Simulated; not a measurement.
Saddle point of CH8AlNO, closed shell (CH₆AlN ([CH3][AlH][NH2]) + H₂O → CH₆AlNO ([CH3][Al]([NH2])[OH]) + H₂; bonds formed: H2–H5; dative contacts that become bonds: Al1–O6; bonds broken: Al1–H2, H5–O6), PBE0-D4/def2-TZVP structure:

Al1  (-0.077, 0.028, -0.280)
H2  (1.205, 0.148, -1.511)
C3  (0.499, -1.001, 1.271)
N4  (-1.707, -0.150, -0.952)
H5  (1.148, 1.136, -1.045)
O6  (0.511, 1.814, -0.296)
H7  (1.577, -0.925, 1.441)
H8  (-0.002, -0.660, 2.183)
H9  (0.266, -2.065, 1.160)
H10  (-2.339, -0.892, -0.703)
H11  (-2.092, 0.389, -1.710)
H12  (1.011, 2.178, 0.441)
(Å)

Energies are electronic, without zero-point energy. Barriers and step energies count from the start structure reached by relaxing down the imaginary mode; all methods use the PBE0-D4 structures, on which another method's saddle can fall below an end. Basis: def2-TZVPP, with def2-QZVPP for the basis limit; cores frozen in the correlated methods. B3LYP uses VWN-RPA correlation. Extrapolation: Hartree–Fock as exp(−7.88 √X), correlation as X^−2.97.

| method | barrier (eV) | step energy (eV) |
| --- | --- | --- |
| SPW92 | 0.221 | -0.421 |
| PBE-D4 | 0.370 | -0.593 |
| BLYP-D4 | 0.435 | -0.723 |
| r2SCAN-D4 | ? | -0.626 |
| B97M-V | 0.596 | -0.484 |
| PBE0-D4 | 0.502 | -0.536 |
| B3LYP-D4 | 0.531 | -0.661 |
| r2SCAN0-D4 | 0.527 | -0.574 |
| BHLYP-D4 | 0.690 | -0.597 |
| CAM-B3LYP-D4 | 0.562 | -0.614 |
| wB97X-V | 0.605 | -0.575 |
| wB97M-V | 0.605 | -0.584 |
| B2PLYP | ? | -0.665 |
| PBE-QIDH | 0.589 | -0.551 |
| RPA on PBE | 0.633 | -0.598 |
| HF | ? | -0.581 |
| MP2 | 0.578 | -0.664 |
| CCSD | 0.703 | -0.586 |
| CCSD(T) | 0.640 | -0.595 |

(1) Fill in the withheld barriers. (An estimate is asked for; the value comes from the calculation.)

No T1 diagnostic of these runs exceeds 0.012.

Answers

(1) By the calculation: B2PLYP 0.568; HF 1.020; r2SCAN-D4 0.418 eV. Each is the energy of the saddle less that of the start structure, by the same method.

For comparison, the barrier by CCSD(T) at an estimated basis limit (MP2 extrapolated from triple and quadruple zeta, plus CCSD(T) − MP2 in triple zeta) is 0.627 eV.

The step is the kind of ligand exchange by which a precursor binds to a hydroxyl group, or is hydrolysed, in atomic layer deposition of oxides.

Labels in which every atom is bracketed show which atoms are joined, not bond orders.

For scale, one of the runs: CCSD(T)/def2-TZVPP, 247 basis functions, launched by `dft run in.yaml --threads 4 --pin off --events-out ev --progress --plain --max-ram 9574MiB`. Hardware: 4 CPU threads of an Arm Neoverse N1, shared host. Wall time 2.7 min; peak host memory 5.1 GiB.
